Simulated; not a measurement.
Trial structure: [HfCl2(OSiH3)]+, multiplicity 3.

```xyz
8

Hf     0.9727     0.0174     1.4928
Cl     0.3322    -0.7896     3.4701
Cl     1.3075     2.1709     1.8862
O     -0.3616    -0.1016     0.1429
Si    -0.5491    -0.2983    -1.4811
H     -0.0817     0.9802    -2.0433
H     -1.9695    -0.5810    -1.6420
H      0.3495    -1.3979    -1.8255
```
Charge +1, spin multiplicity 3.

### Question
Describe the outcome of relaxing it with PBE0/def2-TZVP with def2 ECPs, unrestricted as run.

### Answer
After 18 energy evaluations the energy has fallen by 21.7 kcal/mol and it keeps its Hf–Cl, Hf–O, O–Si and Si–H bonds, and the centre is trigonal planar. The Hf1–Si5 contact across the oxygen, inside the distance limit at the start but not a real bond, lengthens (3.36 → 3.68 Å). The end point (Cs): minimum.

Final distances Hf1–Cl2 2.290 Å, Hf1–Cl3 2.293 Å, Hf1–O4 2.071 Å; angles at Hf1 119, 120, 122°.

At this level the state lies 79.4 kcal/mol above the end found at multiplicity 1. At the end point <S²> = 2.01. Spin–orbit coupling is left out, which matters for heavy atoms. Bonds are judged by distance (1.2 times the sum of covalent radii, 1.32 for bridging hydrogen, 1.5 where pieces are held stiffly; atoms across a flat four-ring of two O, N, S or halogen bridges, and doubly bridged s-block atoms, are not joined).
